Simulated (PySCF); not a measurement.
A species of formula CH8GeOSSi has this rotational fingerprint, computed with PBE0-D3(BJ)/def2-SVP geometry optimisation, gas phase in PySCF:

```
Rotational constants : A = 2467, B = 1419, C = 1046 MHz
Dipole components    : |μa| = 0.94 D, |μb| = 0.03 D, |μc| = 0.92 D
Inertial defect      : -78.05 u·Å²
κ                    : -0.48
```

**Question.** Which candidate fits, each taken in the one conformer that was computed?
A. `[CH3:1][S:2][SiH2:3][O:4][GeH3:5]` with C1–S2–Si3–O4 -65°, S2–Si3–O4–Ge5 -41°
B. `[CH3:1][S:2][GeH2:3][O:4][SiH3:5]` with C1–S2–Ge3–O4 -70°, S2–Ge3–O4–Si5 -30°

**Answer.** B. It is C[S][GeH2][O][SiH3], an asymmetric top, point group C1. The candidates at the same level (rigid rotor, commonest isotopes):

```csv
SMILES,A (MHz),B (MHz),C (MHz),μa (D),μb (D),μc (D),Δ (u·Å²),point group,rotor
CS[SiH2][O][GeH3],3317,979.8,862.1,0.64,1.03,0.70,-81.90,C1,near-prolate asymmetric top
C[S][GeH2][O][SiH3],2467,1419,1046,0.94,0.03,0.92,-78.05,C1,asymmetric top
```

`CS[SiH2][O][GeH3]` has A 34 % too high. No structure here is proved a minimum.

Cost: of two timed runs behind this (PBE0-D3(BJ)/def2-SVP geometry optimisation; inputs of 13 atoms), the shorter took 1.9 min of wall time and the longer 4.5 min, on one thread of Arm Neoverse V2 (where recorded). Some hosts were shared with other jobs.
